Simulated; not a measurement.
Ra XXXVIII, 51 electrons, occupied as [Kr] 4d10 4f5. Method: Dirac Kohn-Sham, BLYP, spin-unpolarised, spherical densities, finite nucleus; open shells fill j = l - 1/2 first; Fermi nuclear charge, rms radius 5.7211 fm; computed with a radial shooting solver on a logarithmic mesh with Libxc functionals.

Spin-orbit splittings of the eigenvalues, e(l+1/2) - e(l-1/2), with zeta = 2 splitting/(2l+1) and mean radii in bohr:

shell,occ.,splitting (eV),zeta (eV),<r> j=l-1/2,<r> j=l+1/2
2p,6,3076,2051,0.04920,0.05889
3p,6,706.3,470.9,0.1475,0.1646
3d,10,146.7,58.67,0.1423,0.1475
4p,6,202.8,135.2,0.3269,0.3563
4d,10,40.25,16.10,0.3478,0.3561
4f,5,11.41,3.259,0.3311,0.3348

Timing: the calculation behind this took 0.1 s (wall time) on one thread (processor not recorded).
